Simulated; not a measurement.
A nudged elastic band was laid between two geometries of CH4BClS (8 atoms, charge 0, multiplicity 1).

The calculation used an electronic-structure code, RKS BLYP-D4/def2-SVP.

```yaml
movable_images: 7
climbing_image: yes
spring: 5.0 eV/Å²
optimiser: quadratic models (default)
start_path: through a guess of the saddle point
force_threshold: 0.03 eV/Å
iteration_limit: 60
end_points: relaxed
```

Initial state:

```xyz
8
Properties=species:S:1:pos:R:3
S 0.141 1.105 -1.483
C -0.387 0.077 -0.031
B 0.837 -0.663 0.615
Cl 0.593 -2.182 1.486
H -1.071 1.689 -1.716
H -1.213 -0.613 -0.296
H -0.770 0.749 0.775
H 1.962 -0.220 0.593
```

Final state:

```xyz
8
Properties=species:S:1:pos:R:3
S -0.348 0.358 -1.595
C -0.728 0.085 0.235
B 0.711 -0.460 0.508
Cl 1.033 -2.209 0.564
H 0.373 1.504 -1.429
H -1.549 -0.655 0.260
H -1.045 1.035 0.700
H 1.645 0.285 0.701
```

**Question.** Which bonds break or form, and what moves?

**Answer.** No bond is made or broken. The dihedral H5–S1–C2–H6 goes from 59 to 164°.

**Question.** What energy profile does the band end with?

**Answer.** It converged. The highest image is number 3 of 0 to 8, 1.6 kJ/mol above the first end and 19.2 kJ/mol above the last; the last end lies 17.6 kJ/mol below the first. A vibrational analysis at the climbing image gives one clearly imaginary mode, 111i cm⁻¹: a first-order saddle point.

```
image  path coordinate (Å)  energy (kJ/mol)  dihedral H5–S1–C2–H6 (°)
    0                 0.00              0.0                        59
    1                 0.28              0.3                        64
    2                 0.57              1.1                        74
    3                 0.85              1.6                        86
    4                 1.21              0.1                       102
    5                 1.56             -4.1                       118
    6                 1.92            -10.1                       133
    7                 2.27            -15.4                       148
    8                 2.63            -17.6                       164
```

**Question.** What is the geometry of the highest image?

**Answer.** 
```xyz
8
Properties=species:S:1:pos:R:3
S 0.027 0.737 -1.657
C -0.462 0.049 0.014
B 0.803 -0.626 0.657
Cl 0.781 -2.325 1.143
H -0.816 1.810 -1.647
H -1.349 -0.606 -0.077
H -0.718 0.916 0.663
H 1.825 -0.011 0.848
```

**Question.** What are the harmonic wavenumbers there?

**Answer.** 111i, 80, 254, 294, 586, 686, 790, 825, 892, 958, 1058, 1074, 1202, 1376, 2567, 2589, 2961, 3038 cm⁻¹.

Time of the run: 2.2 min on 1 CPU thread of a shared host.
